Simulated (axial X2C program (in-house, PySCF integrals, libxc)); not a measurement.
**Levels of DsH by electron attachment to DsH⁺ (EOM-EA-CCSD)**

Calculated with an in-house all-electron X2C program for linear molecules (integrals from PySCF): two-component X2C with atomic mean-field Coulomb and Gaunt terms, Gaussian nuclei, basis Ds dyall-acv3z, H dyall-av3z with contracted cores.

R = 1.551 Å (near the PBE0 minimum at charge 0 of the determinant lowest at the starting distance; the state shown can have its own minimum elsewhere).

Hartree–Fock spinors of DsH⁺ (one of each Kramers pair; a window near the gap, which can cut inner shells):

| ω | occupied | ε (eV) | character |
| --- | --- | --- | --- |
| 1/2 | yes | -23.78 | 50% Ds d, 33% H s, 10% Ds s |
| 3/2 | yes | -22.56 | 99% Ds d |
| 1/2 | yes | -21.20 | 69% Ds d, 14% Ds s, 11% H s |
| 3/2 | yes | -19.11 | 94% Ds d, 3% H p, 3% H d |
| 1/2 | yes | -19.00 | 48% Ds d, 37% Ds s, 7% H p |
| 5/2 | no | -7.14 | 98% Ds d |
| 1/2 | no | -6.64 | 65% Ds p, 12% Ds d, 8% H p |
| 1/2 | no | -4.55 | 74% Ds p, 13% H p, 5% H s |
| 3/2 | no | -3.63 | 85% Ds p, 14% H p |
| 1/2 | no | -2.56 | 50% Ds s, 44% H s, 6% H p |
| 1/2 | no | -1.82 | 90% Ds p, 6% H s, 2% Ds s |

Levels of DsH obtained by attaching an electron to DsH⁺:

| Ω | binding energy (eV) | above lowest (cm⁻¹) | attached spinor | one-particle weight |
| --- | --- | --- | --- | --- |
| 5/2 | 9.432 | 0 | 98% Ds dδ | 0.93 |
| 1/2 | 7.402 | 16373 | 41% Ds pσ, 23% Ds pπ, 13% Ds dσ | 0.96 |
| 1/2 | 5.233 | 33864 | 56% Ds pπ, 18% Ds pσ, 11% H pπ | 0.89 |

This point took 22 s on 1 thread of Intel(R) Xeon(R) Processor @ 2.30GHz (shared host).

Reference electrons by ω block (each with its −ω partner): 1/2: 29, 3/2: 17, 5/2: 7, 7/2: 2. 10 electrons of DsH⁺ correlated (inner shells frozen), 92 natural virtual spinors (a truncated set); levels can be off by some tenths of an eV. Roots sought by Ω: (1/2: 5, 3/2: 4, 5/2: 2, 7/2: 1); the list ends where they run out and leaves out roots under 60 % one-particle weight. The solver can skip a root, and states that need a further excitation, which the method places far too high, are missing though they may lie low or lowest. T1 of the reference 0.020 (Lee–Taylor). The reference was not checked to be the lowest state of its species. Number of frozen shells: Ds 6 s, 5 p, 3 d, 2 f; H none.
